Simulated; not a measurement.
The mendelevium ion Md78+, configuration [Ar] 3d5 (the NIST ground configuration).

Calculated with a radial shooting solver on a logarithmic mesh with Libxc functionals: non-relativistic Kohn-Sham, TPSS, spin-polarised, spherical densities, point nucleus; open shells are filled with parallel spins first (spin-orbit coupling, left out, can overturn this in heavy ions); meta-GGA in the generalised Kohn-Sham scheme; relativity is left out, which matters for an element this heavy.

Energy parts (hartree):
total: -25167.8833
kinetic: 25166.6669
electron-nucleus: -52819.7281
Hartree: 2754.9670
exchange-correlation: -269.7892

Orbitals (lengths in bohr, moments of r in powers of bohr; r(90%) holds 90 % of the orbital's charge):
| orbital | occ. | eigenvalue (hartree) | <r> | r(90%) |
|---|---|---|---|---|
| 1s up | 1 | -4712.657 | 0.01496 | 0.0266 |
| 1s down | 1 | -4712.656 | 0.01496 | 0.0266 |
| 2s up | 1 | -1015.508 | 0.06203 | 0.0948 |
| 2s down | 1 | -1014.052 | 0.06198 | 0.0947 |
| 2p up | 3 | -993.7204 | 0.05226 | 0.0840 |
| 2p down | 3 | -992.6622 | 0.05220 | 0.0839 |
| 3s up | 1 | -405.7398 | 0.1471 | 0.213 |
| 3s down | 1 | -404.4789 | 0.1474 | 0.213 |
| 3p up | 3 | -396.3243 | 0.1386 | 0.204 |
| 3p down | 3 | -394.8631 | 0.1389 | 0.205 |
| 3d up | 5 | -380.4646 | 0.1188 | 0.181 |
| 3d down | 0 | -378.4505 | 0.1191 | 0.181 |

The highest occupied level is 3d up at -10353.0 eV. For comparison, the ionisation energy in NIST's Atomic Spectra Database is 10410 eV (theoretical). In exact Kohn-Sham theory the highest level is minus the ionisation energy, but local and semilocal functionals leave it too shallow, through self-interaction and a potential that decays too fast; potentials with the right tail come closer. The spin density at the nucleus is -31.31 e/bohr^3 (1s -1.50, 2s -98.44, 3s 68.63).

Run time: the run behind this took 0.09 s on one thread (processor not recorded).
